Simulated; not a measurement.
Reaction (redistribution): `O[SiH]1[SiH2]CS1` + `NC(O)O[SiH3]` → `N[SiH]1[SiH2]CS1` + `OC(O)O[SiH3]`

Computed with an electronic-structure code on PBE0-D4/def2-TZVP structures; ΔE is electronic, products minus reactants. CCSD(T)/CBS adds triple-zeta CCSD(T) − MP2 to the extrapolated MP2 energy (def2 sets, frozen cores). DFT in def2-TZVPP. B3LYP here is the variant with VWN-RPA as its local correlation; programs differ in this. Each species was taken in one conformer, which may not be the lowest.

`O[SiH]1[SiH2]CS1`:

Z-matrix (Å, degrees):
```
Si
Si 1 2.328
O 1 1.644 2 122.4
S 1 2.158 2 80.0 3 -113.1
H 1 1.483 2 121.3 3 134.1
C 2 1.901 1 84.4 3 125.7
H 2 1.491 1 111.4 3 16.4
H 2 1.490 1 125.0 3 -116.7
H 3 0.960 1 116.3 2 -43.4
H 6 1.091 2 114.6 1 -132.3
H 6 1.090 2 113.3 1 102.2
```

`NC(O)O[SiH3]`:

Cartesian coordinates in Å:
```
N -1.151 -0.198 1.663
C -0.183 0.263 0.729
O -0.745 1.244 -0.095
O 0.282 -0.745 -0.118
Si 1.050 -0.436 -1.553
H -1.870 -0.722 1.175
H -0.727 -0.802 2.354
H 0.670 0.670 1.294
H -1.220 1.858 0.473
H 2.081 0.621 -1.373
H 1.699 -1.718 -1.917
H 0.115 -0.035 -2.632
```

`N[SiH]1[SiH2]CS1`:

Z-matrix (Å, degrees):
```
Si
Si 1 2.324
N 1 1.704 2 122.2
S 1 2.171 2 79.3 3 -115.5
H 1 1.488 2 119.5 3 133.8
C 2 1.900 1 84.6 3 130.8
H 2 1.492 1 125.3 3 -110.7
H 2 1.491 1 111.0 3 21.9
H 3 1.006 1 121.6 2 157.8
H 3 1.006 1 122.5 2 -44.0
H 6 1.091 2 114.7 1 -135.2
H 6 1.091 2 113.4 1 99.0
```

`OC(O)O[SiH3]`:

Z-matrix (Å, degrees):
```
C
O 1 1.385
O 1 1.400 2 107.8
O 1 1.377 2 109.0 3 122.8
H 1 1.098 2 111.9 3 -120.1
H 2 0.962 1 107.4 3 28.2
Si 3 1.659 1 122.1 2 160.6
H 4 0.965 1 107.1 2 -41.2
H 7 1.486 3 110.5 1 47.4
H 7 1.481 3 104.7 1 166.4
H 7 1.484 3 112.0 1 -74.9
```

Question: Is it downhill or uphill in electronic energy at CCSD(T)/CBS, and by how much? (Best estimate.)

Answer: the program gave: Uphill: ΔE = +36.3 kJ/mol.

Question: What do these levels give: PBE-D4, ωB97X-V, ωB97M-V, B2PLYP, r2SCAN, PBE0, B3LYP, CCSD(T)/def2-TZVPP, MP2/def2-QZVPP, SCS-MP2/def2-QZVPP, HF/CBS(def2), CCSD/CBS(def2)? (An estimate is asked.)

Answer: the program gave: PBE-D4 32.3, ωB97X-V 34.0, ωB97M-V 34.1, B2PLYP 36.3, r2SCAN 34.3, PBE0 32.5, B3LYP 35.5, CCSD(T)/def2-TZVPP 35.6, MP2/def2-QZVPP 37.6, SCS-MP2/def2-QZVPP 38.1, HF/CBS(def2) 35.9, CCSD/CBS(def2) 36.7 kJ/mol.

Largest T1 diagnostic among the species: 0.013.

Wall times of runs on species here (11 to 12 atoms): PBE-D4/def2-TZVPP single point (4 runs), 2.1 to 3 s each; PBE0-D4/def2-TZVPP single point (4 runs), 2.5 to 4 s each; wB97X-V/def2-TZVPP single point (4 runs), 7 to 10 s each; MP2/def2-QZVPP single point (4 runs), 21 to 25 s each; PBE0-D4/def2-TZVP relaxation (4 runs), 31 to 49 s each; CCSD(T)/def2-TZVPP single point (4 runs), 2.7 to 3.1 min each. They ran on 4 threads of Arm Neoverse V1 or Arm Neoverse V2. The hosts were shared, so the times are rough. The program was a development build.
